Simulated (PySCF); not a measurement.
**An excited-state table with gaps**

Compound: C5H9FOS.
InChI=1S/C5H9FOS/c1-4(8-2)5(6)3-7/h5,7H,1,3H2,2H3/t5-/m1/s1

Method used: TDDFT PBE0/def2-SVPD, vertical, gas phase, core orbitals frozen in the response (PySCF). Isolated species at its GFN2-xTB geometry (one conformer only). Torsions of this conformer, `[CH2:1]=[C:2]([S:3][CH3:4])[C@H:5]([F:6])[CH2:7][OH:8]`: C1–C2–S3–C4 3°, C1–C2–C5–F6 22°, C2–C5–C7–O8 -171°, H–O8–C7–C5 59°.

Lowest singlets, with some entries withheld (?).

```json
{"state": "S1", "E (eV)": "5.33", "f": "0.0042", "main configurations (H = HOMO, L = LUMO)": "H→L+1 (81%), H→L (11%)"}
{"state": "S2", "E (eV)": "5.68", "f": "0.181", "main configurations (H = HOMO, L = LUMO)": "?"}
{"state": "S3", "E (eV)": "5.96", "f": "?", "main configurations (H = HOMO, L = LUMO)": "H→L+2 (90%), H→L+4 (8%)"}
{"state": "S4", "E (eV)": "?", "f": "0.0070", "main configurations (H = HOMO, L = LUMO)": "H→L+3 (87%)"}
{"state": "S5", "E (eV)": "?", "f": "?", "main configurations (H = HOMO, L = LUMO)": "H→L+4 (77%)"}
{"state": "S6", "E (eV)": "6.93", "f": "?", "main configurations (H = HOMO, L = LUMO)": "?"}
{"state": "S7", "E (eV)": "6.99", "f": "0.025", "main configurations (H = HOMO, L = LUMO)": "H→L+5 (88%)"}
{"state": "S8", "E (eV)": "7.05", "f": "0.0059", "main configurations (H = HOMO, L = LUMO)": "?"}
```

Problem. What stands in place of each question mark?

Solution. 
- S2: H→L (83%), H→L+1 (10%)
- S3: f = 0.0097
- S4: E = 6.29 eV
- S5: E = 6.52 eV; f = 0.0004
- S6: f = 0.032; H-1→L (92%)
- S8: H→L+6 (82%)

Problem. What is the mean static polarisability from the same response equations?

Solution. 88.3 au (13.09 Å³), with principal values 68.0, 94.2 and 102.7 au.

Problem. Where do the lowest triplets lie (Tamm–Dancoff)?

Solution. T1 3.91 eV, H→L (84%); T2 4.96 eV, H→L+1 (81%); T3 5.82 eV, H→L+3 (63%), H→L+6 (10%), H→L+2 (10%). E(S1) − E(T1) = +1.41 eV.

Problem. How far apart are S3 and S5, in eV and cm⁻¹?

Solution. 6.523 − 5.960 = 0.563 eV, or about 4540 cm⁻¹.

The run took 1.7 min of wall time (grids of density and orbitals included) on one thread, Arm Neoverse N1, on a shared host.
